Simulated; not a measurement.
Minus the highest occupied eigenvalue (eV) across the periodic table, neutral atoms in their NIST ground configurations, period by period with the f blocks last; some elements are not shown. Calculated with a radial shooting solver on a logarithmic mesh with Libxc functionals: scalar-relativistic Kohn-Sham, r2SCAN, spin-unpolarised, spherical densities, finite nucleus; meta-GGA in the generalised Kohn-Sham scheme; Fermi nuclear charge, rms radius of each element as measured or else 0.836 A^(1/3) + 0.57 fm.

He 16.537
Li 2.851  Be 5.747  B 3.443  C 5.247  N 7.196  O 9.298  F 11.556  Ne 13.968
Mg 4.818  Al 2.655  Si 4.106  P 5.618  S 7.220  Cl 8.917  Ar 10.711
K 2.290  Ca 3.832  Sc 3.002  Ti 4.084  V 4.879  Cr 2.812  Mn 5.312  Fe 5.507  Co 5.693  Ni 5.873  Cu 4.523  Zn 6.220  Ga 2.535  Ge 3.957  As 5.345  Se 6.747  Br 8.179  Kr 9.651
Rb 2.198  Sr 3.580  Zr 3.484  Nb 2.959  Mo 3.716  Tc 5.223  Ru 4.156  Rh 4.206  Pd 4.022  Ag 4.292  Cd 5.849  In 2.478  Sn 3.756  Sb 4.967  Te 6.165  I 7.368  Xe 8.585
Cs 2.047  Ba 3.267  Lu 1.589  Hf 2.589  Ta 3.550  W 4.499  Re 5.446  Os 6.346  Ir 6.538  Pt 5.618  Au 5.720  Hg 7.038  Tl 2.272  Pb 3.530  Bi 4.694  Po 5.819  At 6.933  Rn 8.047
Fr 2.119  Ra 3.325  Lr 1.891  Rf 2.052  Db 2.880  Sg 3.686  Bh 4.480  Hs 5.269
La 2.993  Ce 2.968  Pr 0.914  Nd 1.455  Pm 1.893  Sm 2.245  Eu 2.524  Gd 2.426  Tb 2.895  Dy 3.001  Ho 3.060  Er 3.076  Tm 3.052  Yb 2.992
Ac 2.131  Th 3.024  Pa 2.064  U 2.238  Np 2.177  Pu 1.814  Am 2.427  Cm 1.913  Bk 3.581  Cf 4.053  Es 4.090  Fm 4.129  Md 4.170  No 4.212

Cost: 105 timed runs behind this took 0.04 to 3.5 s of wall time each (median 0.13 s), on one thread (processor not recorded).
